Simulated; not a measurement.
C₃H₈BGaO. Charge 0, multiplicity 1. The bonds changed during the relaxation, so this is another structure than the one it started from.

```xyz
14

C    -1.215    1.451    0.119
C    -0.565    0.369    0.971
B     0.750   -0.259    0.274
Ga    0.598   -1.144   -1.652
C     1.433   -1.391    0.946
O     1.947   -2.299    1.403
H    -2.085    1.885    0.619
H    -0.513    2.263   -0.089
H    -1.550    1.058   -0.845
H    -0.286    0.797    1.940
H    -1.300   -0.412    1.191
H    -0.555   -0.666   -2.613
H     1.687   -2.142   -2.204
H     1.654    0.492   -0.060
```

**Question.** List the harmonic frequencies (cm⁻¹, unscaled) at PBE0-D4/def2-TZVP. (An estimate is asked.)

**Answer.** Computed: 53, 95, 117, 131, 151, 253, 306, 354, 419, 463, 563, 598, 686, 746, 787, 847, 879, 1009, 1042, 1055, 1122, 1279, 1295, 1403, 1471, 1492, 1495, 1931, 1942, 2164, 2429, 3038, 3041, 3071, 3111, 3117.

**Question.** Is this a minimum?

**Answer.** Yes, all 36 modes are real.

**Question.** Give the ideal-gas thermochemistry at 298.15 K and 1 bar (rigid rotor, harmonic oscillator; point group C1, symmetry number 1).

**Answer.** Zero-point energy 262.9 kJ/mol; H(298) − E = 289.4 kJ/mol; entropy 397.1 J/(mol·K), of which translation 170.5, rotation 120.3, vibration 106.2; G(298) − E = 171.0 kJ/mol. Modes under 100 cm⁻¹ are hindered rotations or soft bends, so the harmonic entropy is rough.

**Question.** Rotational constants (cm⁻¹)?

**Answer.** 0.06994, 0.06278, 0.03437.

Wall times of runs on this molecule (14 atoms): PBE0-D4/def2-TZVP relaxation, 63 s; PBE0-D4/def2-TZVP vibrational analysis, 2.3 min. They ran on one NVIDIA H100 GPU, with 2 threads of AMD EPYC 7R13. The hosts and some GPUs were shared with other jobs. The program was a development build.
